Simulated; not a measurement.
```yaml
crystal:
  periodic: [false, false, false]
  atoms:
    - {symbol: P, position_ang: [-0.387688, -1.818960, -0.457946]}
    - {symbol: P, position_ang: [-1.551614, -0.348508, 0.721623]}
    - {symbol: P, position_ang: [1.809827, -1.246146, -0.159253]}
    - {symbol: Se, position_ang: [-0.512033, -0.426829, 2.640302]}
    - {symbol: Se, position_ang: [1.805412, 0.949360, -0.940199]}
    - {symbol: Se, position_ang: [1.236838, 0.142542, -3.022240]}
    - {symbol: Se, position_ang: [1.827480, -1.125932, 2.035859]}
    - {symbol: Se, position_ang: [-1.404089, 1.920685, -0.119777]}
    - {symbol: Se, position_ang: [-0.880777, -0.940909, -2.505401]}
    - {symbol: Se, position_ang: [-1.943347, 2.894719, 1.807042]}
basis:
  gaussian: {orbitals: def2-TZVP, initial_orbitals: start.molden}
magnetization: {spin_polarized: true, initial_magnetization: 1}
hamiltonian: {xc: pbe0, dispersion: d4}
scf: {omitted_lower_state_checks: [starts]}
output: {orbitals: {seedname: orbitals}}
```

The file start.molden holds the orbitals of an earlier run on this structure, at another level or in another basis.

```sh
$ dft run in.yaml --threads 6 --pin off --events-out ev --progress --plain --max-ram 7833MiB
```

(1) Does this run fit into the memory that it is given?

Results:

(1) No. It has 447 basis functions, and the program plans for 11 GiB where 8 GiB are given.

The PBE0-D4/def2-TZVP single point behind this (10 atoms in its input) lasted 12 s of wall time on 6 threads of Intel Xeon at 2.5 GHz. The host was shared with other jobs. The program was a development build.
